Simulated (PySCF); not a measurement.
A ladder of Hamiltonians for Lr⁹⁹⁺ (lawrencium, charge +99)

Occupied: 1s1/2, 2s1/2. Hartree-Fock calculated with PySCF 2.14 in an uncontracted even-tempered set (15 s from 37 bohr⁻², ratio 2.7; 13 p from 44 bohr⁻², ratio 2.7), Gaussian nucleus throughout. NR is non-relativistic, sf-X2C the spin-free one-electron X2C Hamiltonian, X2C adds the bare one-electron spin-orbit term, X2C-SNSO screens it by Boettger's factors, DC is four-component Dirac-Coulomb, and the Gaunt and Breit terms are added at first order (total energies over the DC spinors, levels after relaxing the spinors in that mean field). QED terms are absent. Levels marked empty are virtual spinors of this ion.

| Hamiltonian | E (hartree) | E − E(DC) (hartree) | CPU seconds |
| --- | --- | --- | --- |
| NR | -13097.9418 | 2758.8864 | 0.32 |
| sf-X2C | -15842.7612 | 14.0670 | 0.2 |
| X2C | -15842.7612 | 14.0670 | 0.2 |
| X2C-SNSO | -15842.7612 | 14.0670 | 0.19 |
| DC | -15856.8282 | 0.0000 | 4 |
| DC+Gaunt | -15833.9276 | 22.9006 | 6.8 |
| DC+Breit | -15834.4908 | 22.3374 | 51 |

```tsv
level (eV)	NR	sf-X2C	X2C	X2C-SNSO	DC	DC+Gaunt	DC+Breit
1s1/2	-141470.9	-169165.4	-169165.4	-169165.4	-169493.6	-168949.6	-168956.9
2s1/2	-34556.3	-43250.7	-43250.7	-43250.7	-43300.8	-43227.8	-43235.4
2p1/2 (empty)	-33968.0	-36791.1	-42489.7	-42328.6	-42403.6	-42274.6	-42288.2
2p3/2 (empty)	-33968.0	-36791.1	-35028.2	-35058.6	-35068.0	-35010.6	-35024.9
3s1/2 (empty)	-15011.8	-17944.0	-17944.0	-17944.0	-17957.6	-17937.8	-17940.9
```

```tsv
interval (eV)	X2C	X2C-SNSO	DC	DC+Gaunt	DC+Breit
2p3/2 − 2p1/2	7462	7270	7336	7264	7263
```

Weight of the small component: 1s1/2 0.168, 2s1/2 0.0426, 2p1/2 0.0424, 2p3/2 0.0349, 3s1/2 0.0177.

Koopmans' value for the highest occupied level at DC+Breit: 43235.4 eV, against an ionisation energy of 43200 ± 500 eV (theoretical estimate listed by NIST; NIST Atomic Spectra Database, ionization energies); the former lacks relaxation, correlation, QED and recoil.

The whole ladder took 64 s of wall time on 1 thread of Neoverse-N1 (shared host), launched as `OMP_NUM_THREADS=1 python relrun2.py TASK.json OUT` (a driver that calls PySCF for each Hamiltonian).

Dirac-Coulomb iterations, started from the X2C spinors:

```
with_ssss True, with_gaunt False, with_breit False
light speed = 137.03599967994
init E= -15502.0264958066
cycle= 1 E= -15856.8274350507  delta_E= -355  |g|= 7.81  |ddm|= 0.226
cycle= 2 E= -15856.8281831247  delta_E= -0.000748  |g|= 0.013  |ddm|= 0.00144
cycle= 3 E= -15856.8281831353  delta_E= -1.06e-08  |g|= 3.07e-05  |ddm|= 9.8e-06
```
